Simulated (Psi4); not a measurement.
Intended: H2Al2F4O2, singlet, at a GFN2-xTB geometry (such geometries of metal compounds can be far from the true shape), CCSD/STO-3G run with Psi4.

Psi4 was given this input:
```
memory 2 GB

molecule mol {
0 1
Al    1.32132977    0.15155111   -0.00433583
Al   -1.32132977   -0.15155111    0.00433583
O    -0.13922534    1.21389574    0.00107476
H    -0.24817498    2.16381979    0.00191581
F     2.10252765    0.23987799    1.43125688
F     2.09292364    0.24132309   -1.44502389
O     0.13922534   -1.21389574   -0.00107476
H     0.24817498   -2.16381979   -0.00191581
F    -1.55280793   -0.17848270    0.43654225
F    -2.10252765   -0.23987799   -1.43125688
}

set {
  basis sto-3g
  reference rhf
}

energy('ccsd')
print_variables()
```

The log (banner, timings and long lists left out):

```
   => Loading Basis Set <=

    Name: STO-3G
    Role: ORBITAL
    Keyword: BASIS

         ---------------------------------------------------------
                                   SCF
               by Justin Turney, Rob Parrish, Andy Simmonett
                          and Daniel G. A. Smith
                              RHF Reference
         ---------------------------------------------------------

  ==> Geometry <==

    Molecular point group: c1
    Full point group: C1

    Geometry (in Angstrom), charge = 0, multiplicity = 1:

       Center              X                  Y                   Z               Mass
    ------------   -----------------  -----------------  -----------------  -----------------
         AL           1.258746211398     0.144269753140     0.112517593531    26.981538530000
         AL          -1.383913328602    -0.158832466860     0.121189253531    26.981538530000
         O           -0.201808898602     1.206614383140     0.117928183531    15.994914619570
         H           -0.310758538602     2.156538433140     0.118769233531     1.007825032230
         F            2.039944091398     0.232596633140     1.548110303531    18.998403162730
         F            2.030340081398     0.234041733140    -1.328170466469    18.998403162730
         O            0.076641781398    -1.221177096860     0.115778663531    15.994914619570
         H            0.185591421398    -2.171101146860     0.114937613531     1.007825032230
         F           -1.615391488602    -0.185764056860     0.553395673531    18.998403162730
         F           -2.165111208602    -0.247159346860    -1.314403456469    18.998403162730

  Running in c1 symmetry.

  Rotational constants: A =      0.09974  B =      0.03663  C =      0.03276 [cm^-1]
  Rotational constants: A =   2990.00884  B =   1098.15702  C =    982.10269 [MHz]
  Nuclear repulsion =  709.484304553714992

  Charge       = 0
  Multiplicity = 1
  Electrons    = 80
  Nalpha       = 40
  Nbeta        = 40

  ==> Algorithm <==

  SCF Algorithm Type is PK.
  DIIS enabled.
  MOM disabled.
  Fractional occupation disabled.
  Guess Type is SAD.
  Energy threshold   = 1.00e-08
  Density threshold  = 1.00e-08
  Integral threshold = 1.00e-12

  ==> Primary Basis <==

  Basis Set: STO-3G
    Blend: STO-3G
    Number of shells: 30
    Number of basis functions: 50
    Number of Cartesian functions: 50
    Spherical Harmonics?: true
    Max angular momentum: 1

  ==> Integral Setup <==

[...]
  @RHF Final Energy: -1004.83316424511281
    Total Energy =                      -1004.8331642451128118
[...]
    14        -0.268978397923916    2.394e-06    0.011915    0.071409    0.071409    0.400207
    15        -0.268978439264123    1.067e-06    0.011915    0.071408    0.071408    0.400207
    16        -0.268978497425861    4.360e-07    0.011915    0.071408    0.071408    0.400208
    17        -0.268978518189210    1.870e-07    0.011915    0.071408    0.071408    0.400208
    18        -0.268978516920846    8.090e-08    0.011915    0.071408    0.071408    0.400208

    Iterations converged.

    Largest TIA Amplitudes:
             39   1         0.0469724855
             33   0         0.0312793289
             28   3         0.0307811481
             27   0        -0.0281683060
             39   2        -0.0252903122
             39   3         0.0245213778
             26   2         0.0238216823
             32   1        -0.0224536445
             27   4         0.0219180261
             29   1        -0.0198801505

    Largest TIjAb Amplitudes:
     39  39   0   0        -0.3172157668
     39  39   1   1        -0.1596756963
     39  39   3   3        -0.0814571657
     39  39   0   4         0.0468272854
     39  39   4   0         0.0468272854
     25  25   6   6        -0.0421196453
     39  39   1   3         0.0377577660
     39  39   3   1         0.0377577660
     24  24   6   6        -0.0315495302
     24  25   6   8        -0.0288125122

    SCF energy       (wfn)                    = -1004.833164245112812
    Reference energy (file100)                = -1004.833164245115768

    Opposite-spin MP2 correlation energy      =   -0.181803271889307
    Same-spin MP2 correlation energy          =   -0.048618388184755
    Singles MP2 correlation energy            =   -0.000000000000000
    MP2 correlation energy                    =   -0.230421660074062
      * MP2 total energy                      = -1005.063585905189825

    Opposite-spin CCSD correlation energy     =   -0.224179075405559
    Same-spin CCSD correlation energy         =   -0.044799441515288
    Singles CCSD correlation energy           =    0.000000000000000
    CCSD correlation energy                   =   -0.268978516920846
      * CCSD total energy                     = -1005.102142762036578

  Variable Map:
  ----------------------------------------------------------------------------
[...]
  Array Variable Map:
  ----------------------------------------------------------------------------
[...]
[...]
```

Question: Why isn't this the intended calculation, and what should change?

Answer: Atom 9 was placed far too close to atom 2. The run ends without an error, but with the wrong result: -1005.10214 Eh against -1019.64960 Eh for the correct input (14.55 Eh). Signs: nuclear repulsion 709.48 Eh in place of 595.19 Eh. Mend: move it back to a bonding distance.
```diff
 0 1
-Al    1.32132977    0.15155111   -0.00433583
-Al   -1.32132977   -0.15155111    0.00433583
-O    -0.13922534    1.21389574    0.00107476
-H    -0.24817498    2.16381979    0.00191581
-F     2.10252765    0.23987799    1.43125688
-F     2.09292364    0.24132309   -1.44502389
-O     0.13922534   -1.21389574   -0.00107476
-H     0.24817498   -2.16381979   -0.00191581
-F    -1.55280793   -0.17848270    0.43654225
-F    -2.10252765   -0.23987799   -1.43125688
+Al    1.321330    0.151551   -0.004336
+Al   -1.321330   -0.151551    0.004336
+O    -0.139225    1.213896    0.001075
+H    -0.248175    2.163820    0.001916
+F     2.102528    0.239878    1.431257
+F     2.092924    0.241323   -1.445024
+O     0.139225   -1.213896   -0.001075
+H     0.248175   -2.163820   -0.001916
+F    -2.092924   -0.241323    1.445024
+F    -2.102528   -0.239878   -1.431257
 }
```
